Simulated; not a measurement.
Values are calculated unless marked as measured or tabulated.
Question: Species: Fl. Configuration: [Rn] 5f14 6d10 7s2 7p2 (a chosen configuration; the ground configuration is not known). Level of theory: scalar-relativistic Kohn-Sham, LDA (Slater exchange, Perdew-Wang correlation), spin-polarised, spherical densities, point nucleus; open shells are filled with parallel spins first (spin-orbit coupling, left out, can overturn this in heavy ions); hard spherical wall at 3.5 bohr (a radial shooting solver on a logarithmic mesh with Libxc functionals). Some entries of the table are withheld. Estimate them.

orbital  occ.  eigenvalue (hartree)  r(max) (bohr)
1s up       1             -7487.566       0.004916
1s down     1             -7487.565       0.004916
2s up       1             -1539.099        0.03275
2s down     1             -1539.098        0.03275
2p up       3             -1128.304        0.03109
2p down     3             -1128.302        0.03109
3s up       1             -413.6532        0.09551
3s down     1             -413.6521        0.09551
3p up       3             -304.6731         0.1055
3p down     3             -304.6720         0.1055
3d up       5             -243.4519        0.08759
3d down     5             -243.4510        0.08759
4s up       1             -118.9282         0.2122
4s down     1             -118.9269         0.2122
4p up       3             -83.82380         0.2408
4p down     3             -83.82237         0.2408
4d up       5             -60.56867         0.2438
4d down     5             -60.56720         0.2438
4f up       7             -39.28952         0.2048
4f down     7             -39.28812         0.2048
5s up       1             -31.18214         0.4218
5s down     1             -31.17971         0.4218
5p up       3             -19.44751         0.4889
5p down     3             -19.44497         0.4889
5d up       5             -10.91619         0.5373
5d down     5             -10.91307         0.5373
6s up       1              -5.63645         0.8299
6s down     1              -5.63011         0.8299
5f up       7              -3.16097         0.5890
5f down     7              -3.15682         0.5889
6p up       3              -2.43357          1.017
6p down     3              -2.42604          1.017
6d up       5              -0.24935          1.309
6d down     5              -0.22966          1.304
7s up       1                   (1)          1.865
7s down     1                   (2)          1.850
7p up       2               0.53985          2.281
7p down     0               0.59052          2.274
6f up       0               1.15862          2.172
6f down     0               1.20389          2.151
7d up       0               1.48043          2.575
7d down     0               1.52616          2.573

Answer: 
(1) 7s up eigenvalue (hartree): -0.20042
(2) 7s down eigenvalue (hartree): -0.16100

Cost: the run behind this took 0.45 s on one thread (processor not recorded).
